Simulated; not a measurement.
Reactions of BH$_{9}$O$_{3}$Si$_{3}$, SMILES `[SiH3]OB(O[SiH3])O[SiH3]`.

Isolated molecules relaxed with PBE0-D4/def2-TZVP; ΔE leaves out vibrations. CBS: MP2 limit from def2 TZ/QZ plus the TZ coupled-cluster correction, frozen cores. This one scheme is used for every species. def2 core potentials past Kr. For Ge, In outer-core shells are correlated without core-valence functions, which leaves a few kJ/mol of doubt a bond. Scalar relativity is left out up to krypton. Each species was taken in one conformer, which may not be the lowest.

(1) Order these by ΔE at CCSD(T)/CBS, lowest first. (Best estimate.)
A. `[SiH3]OB(O[SiH3])O[SiH3]` + `OB[SiH3]` → `[SiH3]BO[SiH3]` + `OB(O[SiH3])O[SiH3]`
B. `[SiH3]OB(O[SiH3])O[SiH3]` + `CB(C)S` → `CB(S)C[SiH3]` + `OB(O[SiH3])O[SiH3]`
C. `[SiH3]OB(O[SiH3])O[SiH3]` + `O[SiH2]S` → `[SiH3]O[SiH2]S` + `OB(O[SiH3])O[SiH3]`
D. `[SiH3]OB(O[SiH3])O[SiH3]` + `C=[CH][GeH3]` → `C=[CH][GeH2][SiH3]` + `OB(O[SiH3])O[SiH3]`
E. `[SiH3]OB(O[SiH3])O[SiH3]` + `CB(N)O` → `CB(N)O[SiH3]` + `OB(O[SiH3])O[SiH3]`
F. `[SiH3]OB(O[SiH3])O[SiH3]` + `[SiH3][O][In]([SH])[O][SiH3]` → `[SiH3]OB(S)O[SiH3]` + `[SiH3][O][In]([O][SiH3])[O][SiH3]`
G. `[SiH3]OB(O[SiH3])O[SiH3]` + `C#C` → `C#C[SiH3]` + `OB(O[SiH3])O[SiH3]`
H. `[SiH3]OB(O[SiH3])O[SiH3]` + `BBN` → `BB(N)[SiH3]` + `OB(O[SiH3])O[SiH3]`

Largest T1 diagnostic: 0.015, for `[SiH3][O][In]([O][SiH3])[O][SiH3]`.

Results:

(1) C (-0.3 kJ/mol), E (+12.7 kJ/mol), A (+21.4 kJ/mol), G (+66.9 kJ/mol), D (+84.7 kJ/mol), B (+93.6 kJ/mol), H (+111.8 kJ/mol), F (+134.5 kJ/mol).

Wall times of runs on species here (4 to 16 atoms): PBE0-D4/def2-TZVP relaxation (19 runs), 2.4 s to 2 min each on 2 to 4 threads, plus one NVIDIA H100 GPU for 5 of the runs; PBE0-D4/def2-TZVP vibrational analysis (14 runs), 6 s to 3.5 min each on 2 to 4 threads, plus one NVIDIA H100 GPU for 2 of the runs. They ran on various AMD EPYC, Arm Neoverse and Intel Xeon processors (where recorded). Some hosts and some GPUs were shared with other jobs. The program was a development build.
